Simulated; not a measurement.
Reactions of C3H9AlS, SMILES `CSC[CH2][AlH2]`.

Gas-phase electronic energies from the program, PBE0-D4/def2-TZVP geometries. CCSD(T)/CBS is the MP2 limit (def2-TZVPP, def2-QZVPP) plus CCSD(T) − MP2 in def2-TZVPP, frozen cores. This one scheme is used for every species, atoms too. DFT in def2-TZVPP. B3LYP here is the variant with VWN-RPA as its local correlation; programs differ in this. No spin–orbit coupling; open shells (•) take unrestricted orbitals. Spin–orbit coupling would lower the free atoms: a little for Al, C, S. One conformer a species, not always the lowest. Close contacts that the SMILES don't draw, and that count in the energies: Al···S 2.49 Å in `CSC[CH2][AlH2]`; Al···F 2.01 Å in `CB(F)[NH][AlH2]`; S···Al 2.52 Å in `[CH3][Al]([CH3])[CH2]S`.

```csv
reaction,B3LYP-D4 (kJ/mol),ωB97X-V (kJ/mol),r2SCAN-D4 (kJ/mol),ωB97M-V (kJ/mol)
`CSC[CH2][AlH2]` + `[SiH3]S` → `CSCS[SiH3]` + `[CH3][AlH2]`,30,39,40,37
`CSC[CH2][AlH2]` → `CCC[S][AlH2]`,-91,-86,-85,-85
`CSC[CH2][AlH2]` → Al• + 3 C• + 9 H• + S•,4895,4922,4921,4923
`CSC[CH2][AlH2]` + `CNC` → `C[N](C)[AlH2]` + `CCSC`,-72,-63,-62,-63
`CSC[CH2][AlH2]` + `SBS` → `[AlH2][S]BS` + `CCSC`,-75,-68,-67,-67
`CSC[CH2][AlH2]` + CH₃OH → `COCSC` + `[CH3][AlH2]`,43,49,51,51
`CSC[CH2][AlH2]` + `BC` → `CB[CH2][AlH2]` + `CSC`,-53,-45,-50,-49
`CSC[CH2][AlH2]` + `CB(N)F` → `CB(F)[NH][AlH2]` + `CCSC`,-59,-59,-57,-59
`CSC[CH2][AlH2]` → `[CH3][Al]([CH3])[CH2]S`,-74,-66,-79,-75
`CSC[CH2][AlH2]` + `CCCO` → `C[CH]([AlH2])CO` + `CCSC`,49,54,60,54
```

Q: Give the CCSD(T)/CBS values in the same order. (An estimate is asked.)

A: the program gave: 37, -91, 4904, -67, -74, 55, -48, -64, -73, 53 kJ/mol.

Largest T1 diagnostic: 0.018, for Al•.

Wall-clock times of runs on species here (6 to 14 atoms): PBE0-D4/def2-TZVPP single point (20 runs), 1.2 to 6 s each; B97M-V/def2-TZVPP single point (17 runs), 3.1 to 16 s each; MP2/def2-QZVPP single point (16 runs), 5.5 to 45 s each; PBE0-D4/def2-TZVP vibrational analysis (17 runs), 28 s to 5.2 min each. They ran on 2 to 4 threads of various AMD EPYC, Arm Neoverse and Intel Xeon processors (where recorded). Some hosts were shared, and the program was a development build.
